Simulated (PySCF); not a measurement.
**Dipole response of Am (americium, neutral)**

[Rn] 5f7 7s2, high-spin 8S determinant. Calculation: PySCF 2.14, in ANO-RCC-VTZP; the spin-free X2C one-electron Hamiltonian (Gaussian nucleus). Coupled (time-dependent) response in atomic units; α is the mean over directions. The basis has no added diffuse functions, which lowers α and C₆.

```csv
method,mean α (bohr³),C₆ (like pair),S(−4)
UHF,181.9,3166,13950
```

S(−4) is the Cauchy moment in α(ω) = α(0) + S(−4) ω² + …

Reference α: 131 ± 25 bohr³ (recommended; Schwerdtfeger and Nagle, table of static dipole polarizabilities (2023 update)).

Hartree-Fock lies above the reference because it lacks correlation, which contracts the outer shell.

α(iu) at UHF:

```tsv
u (hartree)	α(iu) (bohr³)
0	181.9
0.0500	153.9
0.100	108.1
0.200	52.98
0.300	31.19
0.500	16.17
0.750	10.11
1.00	7.368
1.50	4.675
2.00	3.306
3.00	1.934
5.00	0.9100
```

A single London oscillator, α(iu) = α/(1 + u²/ω²), gives C₆ = (3/4) ω α². Matching the computed C₆ needs ω = 4 × 3166 / (3 × 181.9²) = 0.128 hartree.

Spin-orbit coupling, which splits the p, d and f shells strongly at this Z, is absent.
